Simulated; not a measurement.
Br V, configuration [Ar] 3d10 4s2 4p0.75 4f0.25 (fractional occupations, a model configuration). Method: Dirac Kohn-Sham, BLYP, spin-unpolarised, spherical densities, point nucleus; open shells fill j = l - 1/2 first; computed with a radial shooting solver on a logarithmic mesh with Libxc functionals.

Normalised radial functions P(r) = r R(r) (large component), r in bohr:

r,3p1/2,3d3/2,4s1/2
0.003389,0.0083,0.0000,0.0640
0.004485,0.0132,0.0001,0.0806
0.005981,0.0213,0.0002,0.1006
0.007914,0.0340,0.0004,0.1224
0.01056,0.0550,0.0008,0.1457
0.01397,0.0872,0.0018,0.1660
0.01863,0.1383,0.0040,0.1791
0.02484,0.2144,0.0087,0.1756
0.03287,0.3182,0.0182,0.1463
0.04384,0.4561,0.0380,0.0794
0.05801,0.6074,0.0750,-0.0243
0.07737,0.7419,0.1446,-0.1564
0.1024,0.7829,0.2596,-0.2694
0.1365,0.6376,0.4424,-0.3014
0.1807,0.2460,0.6839,-0.1876
0.241,-0.3806,0.9658,0.0791
0.3214,-1.0362,1.2054,0.3756
0.4252,-1.4191,1.3033,0.4860
0.5672,-1.3690,1.2034,0.2619
0.7504,-0.9773,0.9389,-0.2253
1.001,-0.4996,0.5957,-0.7319
1.324,-0.1803,0.3021,-0.9433
1.766,-0.0394,0.1095,-0.7767
2.337,-0.0049,0.0270,-0.4243
3.117,-0.0003,0.0036,-0.1401
4.157,0.0000,0.0002,-0.0248
5.501,0.0000,0.0000,-0.0021
7.337,0.0000,0.0000,-0.0001
9.707,0.0000,0.0000,0.0000

3p1/2: eigenvalue -233.59 eV, 1 radial node at r = 0.204 bohr, <r> = 0.556 bohr, 90 % of the charge inside 0.849 bohr. 3d3/2: eigenvalue -122.81 eV, 0 radial nodes, <r> = 0.583 bohr, 90 % of the charge inside 0.958 bohr. 4s1/2: eigenvalue -68.569 eV, 3 radial nodes at r = 0.0547, 0.224, 0.666 bohr, <r> = 1.50 bohr, 90 % of the charge inside 2.18 bohr.

Run time: the run behind this needed 0.11 s (wall time) on one thread (processor not recorded).
